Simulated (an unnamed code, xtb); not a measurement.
# AgGeH4OS+: which of two structures lies lower

We compare I, a singlet given by its coordinates, with II, a singlet given by its coordinates. Both are isolated ions in the gas phase, relaxed with B3LYP-D3(BJ)/def2-SVP.

I (Å):

```xyz
8

Ag   -2.7712   -3.2828   -1.6933
Ge   -2.0324   -1.9636    0.2716
O    -2.1488    0.0606   -0.4087
S     0.0685   -1.8414    0.9470
H    -1.3192    0.5437   -0.2347
H    -2.8857    0.6334   -0.1311
H    -2.8509   -1.6726    1.5498
H     0.6108   -2.3344   -0.1918
```

Close contacts (Å): Ag1–Ge2 2.48, Ge2–O3 2.14, Ge2–S4 2.21, Ge2–H7 1.55, O3–H5 0.98, O3–H6 0.97, S4–H8 1.35.

II (Å):

```yaml
atoms:
  - { symbol: Ag, position_ang: [-0.5021, 0.7486, 2.0393] }
  - { symbol: Ge, position_ang: [-1.9317, -0.4946, 0.4449] }
  - { symbol: O, position_ang: [-0.5126, -1.5546, -0.7584] }
  - { symbol: S, position_ang: [-2.9960, -2.2681, 1.2284] }
  - { symbol: H, position_ang: [-0.5408, -2.5185, -0.6150] }
  - { symbol: H, position_ang: [-0.4477, -1.3987, -1.7170] }
  - { symbol: H, position_ang: [-3.8440, -2.4107, 0.1799] }
  - { symbol: H, position_ang: [-2.6879, 0.0463, -0.7912] }
```

Close contacts (Å): Ag1–Ge2 2.48, Ge2–O3 2.14, Ge2–S4 2.21, Ge2–H8 1.55, O3–H5 0.97, O3–H6 0.97, S4–H7 1.36.

Energies in hartree; the thermal terms are from B3LYP-D3(BJ)/def2-SVP harmonic frequencies (ideal gas, rigid rotor, one conformer each, 298.15 K, 1 atm) and include the zero-point energy:

```
                               I            II
E, CCSD(T)/def2-SVP  −2696.481407  −2696.480550
    E, MP2/def2-SVP  −2696.445930  −2696.445206
  E, MP2/def2-TZVPP  −2697.435293  −2697.434648
  zero-point energy      0.042813      0.042454
       H(298 K) − E      0.051841      0.051607
       G(298 K) − E      0.007849      0.007223
```

Q: Correct the CCSD(T) difference for the basis set by the MP2 change, then work out ΔE, ΔE₀, ΔH and ΔG for I → II in kcal/mol (1 Eh = 627.51 kcal/mol) and the equilibrium ratio [II]/[I].

A: 1. Differences II − I: CCSD(T) +0.000857, MP2 in the small set +0.000724, MP2 in the large set +0.000645 Eh.
2. ΔE = +0.000857 + (+0.000645 − (+0.000724)) = +0.000778 Eh = +0.49 kcal/mol.
3. ΔE₀ = ΔE + ΔZPE = +0.000778 + (−0.000359) Eh = +0.26 kcal/mol.
4. ΔH = ΔE + (−0.000234) Eh = +0.34 kcal/mol.
5. ΔG = ΔE + (−0.000626) Eh = +0.10 kcal/mol, so ΔS = (ΔH − ΔG)/T = +3.5 J/(mol K).
6. kT = 0.9442 mEh, so K = [II]/[I] = exp(−ΔG/kT) = exp(−0.16) ≈ 0.85.

The two are too close for this level to say which is favoured. An error of 1 kcal/mol in ΔG would change K by a factor of 5.4. Mirror images and further conformers aren't counted.

Other levels gave ΔE = +0.7 (B3LYP-D3(BJ)/def2-SVP); +0.3 (HF/def2-SVP); +0.5 (MP2/def2-SVP); +0.5 (CCSD(T)/def2-SVP) kcal/mol. The correlated steps freeze 15 core orbitals; the filled d shell of Ge is correlated; the last core shell of Ag is correlated, in a basis made for valence electrons. Atoms past krypton carry core potentials in the def2 sets, without spin–orbit terms. Programs: unnamed code.

Cost: 12 timed runs behind this (inputs of 8 atoms) took 0.26 s to 1.9 min of wall time each (median 21 s), on 2 threads of Arm Neoverse V2. The hosts were shared with other jobs. The unnamed code was a development build.
